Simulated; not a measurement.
Question: These are the eigenvalues of the occupied orbitals of an atom or ion with whole-number occupations (hartree). All-electron calculation, Dirac Kohn-Sham, PBE, spin-unpolarised, spherical densities, point nucleus. Program: a radial shooting solver on a logarithmic mesh with Libxc functionals.

orbital  eigenvalue
1s1/2     -5512.372
2s1/2     -1072.202
2p1/2     -1036.330
2p3/2     -797.4640
3s1/2     -279.0222
3p1/2     -262.8922
3p3/2     -206.3683
3d3/2     -182.2609
3d5/2     -171.6052
4s1/2     -75.04189
4p1/2     -67.59463
4p3/2     -52.11359
4d3/2     -40.73866
4d5/2     -38.03118
4f5/2     -23.04185
4f7/2     -22.28088
5s1/2     -17.31412
5p1/2     -14.22044
5p3/2     -10.14555
5d3/2      -5.71653
5d5/2      -5.12048
6s1/2      -2.33812
6p1/2      -1.42052
6p3/2      -0.81578
5f5/2      -0.25673
5f7/2      -0.17118
7s1/2      -0.15971
6d3/2      -0.02564

Which element is it, and in what charge state? The configuration may be excited. Open shells, if any, fill j = l - 1/2 first.

Answer: Z = 102, nobelium, charge 0: No in [Rn] 5f14 6d1 7s1. The list shows which subshells hold electrons but not how many an open one holds; the 1s level, -5512.4 hartree, gives Z - s = 105.0 by -(Z - s)^2/2, which with screening and relativity narrows Z to a few neighbours, and the depths of the outer levels then fix element, charge and occupations together.

The run behind this took 0.36 s (wall time) on one thread (processor not recorded).
